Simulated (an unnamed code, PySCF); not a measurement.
Bond stretch in SiC, singlet (an excited spin state: the ground state is a triplet).

Levels: RKS-B3LYP/6-31G* = PySCF with restricted B3LYP/6-31G*, spherical d; RHF/LANL2DZ = restricted Hartree-Fock/LANL2DZ, with its core potentials past Ne run with PySCF 2.14.0; RKS-B3LYP/6-311+G** = restricted B3LYP/6-311+G**, spherical d run with PySCF 2.14.0; FCI = full CI/cc-pVDZ, frozen core in the unnamed code.

Energies relative to the lowest point of each curve between 1.46 and 2.03 Å, where full CI is lowest, in eV; the last columns give the difference from FCI:

| R / Å | RKS-B3LYP/6-31G* | RHF/LANL2DZ | RKS-B3LYP/6-311+G** | FCI | RKS-B3LYP/6-31G* − FCI | RHF/LANL2DZ − FCI | RKS-B3LYP/6-311+G** − FCI |
|---|---|---|---|---|---|---|---|
| 1.35 | 2.753 | 2.858 | 2.730 | 3.360 | -0.607 | -0.502 | -0.630 |
| 1.46 | 0.894 | 0.941 | 0.877 | 1.253 | -0.359 | -0.312 | -0.376 |
| 1.56 | 0.160 | 0.176 | 0.153 | 0.337 | -0.177 | -0.161 | -0.184 |
| 1.63 | 0.000 | 0.000 | 0.000 | 0.069 | -0.069 | -0.069 | -0.069 |
| 1.70 | 0.037 | 0.022 | 0.042 | 0.000 | 0.037 | 0.022 | 0.042 |
| 1.78 | 0.242 | 0.211 | 0.251 | 0.086 | 0.156 | 0.125 | 0.165 |
| 1.83 | 0.430 | 0.389 | 0.439 | 0.194 | 0.236 | 0.195 | 0.245 |
| 1.90 | 0.742 | 0.689 | 0.749 | 0.379 | 0.363 | 0.310 | 0.370 |
| 1.96 | 1.037 | 0.975 | 1.041 | 0.512 | 0.526 | 0.464 | 0.529 |
| 2.03 | 1.397 | 1.328 | 1.394 | 0.622 | 0.775 | 0.706 | 0.772 |
| 2.13 | 1.914 | 1.844 | 1.899 | 0.841 | 1.073 | 1.003 | 1.058 |
| 2.25 | 2.508 | 2.455 | 2.475 | 1.152 | 1.356 | 1.303 | 1.323 |
| 2.37 | 3.052 | 3.038 | 2.998 | 1.474 | 1.578 | 1.564 | 1.524 |
| 2.55 | 3.760 | 3.843 | 3.673 | 1.924 | 1.836 | 1.919 | 1.749 |
| 2.74 | 4.372 | 4.599 | 4.251 | 2.313 | 2.059 | 2.286 | 1.938 |
| 3.02 | 5.065 | 5.545 | 4.900 | 2.697 | 2.367 | 2.848 | 2.202 |
| 3.29 | 5.552 | 6.290 | 5.352 | 2.898 | 2.654 | 3.393 | 2.454 |

RKS-B3LYP/6-31G* is furthest from FCI at 3.29 (2.654 eV, above); its mean absolute difference over the points is 0.955 eV.

RHF/LANL2DZ is furthest from FCI at 3.29 (3.393 eV, above); its mean absolute difference over the points is 1.011 eV.

RKS-B3LYP/6-311+G** is furthest from FCI at 3.29 (2.454 eV, above); its mean absolute difference over the points is 0.919 eV.

The scan ran from 1.35 to 6.35 Å; beyond the distances shown full CI changes its symmetry label. Its curve also has a kink between 1.90 and 2.03 Å, flattening before it steepens again, a sign that the singlet it follows changes electronic character there. The restricted curves run smoothly through this range, so at longer distances the differences probably include a change of state as well as the error of stretching one state. The restricted form behind RKS-B3LYP/6-31G*, RHF/LANL2DZ, RKS-B3LYP/6-311+G** keeps the bonding electrons paired and can't separate into open-shell fragments. Also computed but left out beside FCI, since their determinant holds another spin at the minimum (<S²> over 0.7 above the pure value): UHF, UMP2, UCCSD, UCCSD(T), UCCSDT, UCCSDT(Q), UKS-PBE, UKS-PBE0, UKS-B3LYP/6-31G*, UKS-B3LYP/3-21G, UHF/LANL2DZ, UKS-B3LYP/6-311+G**.
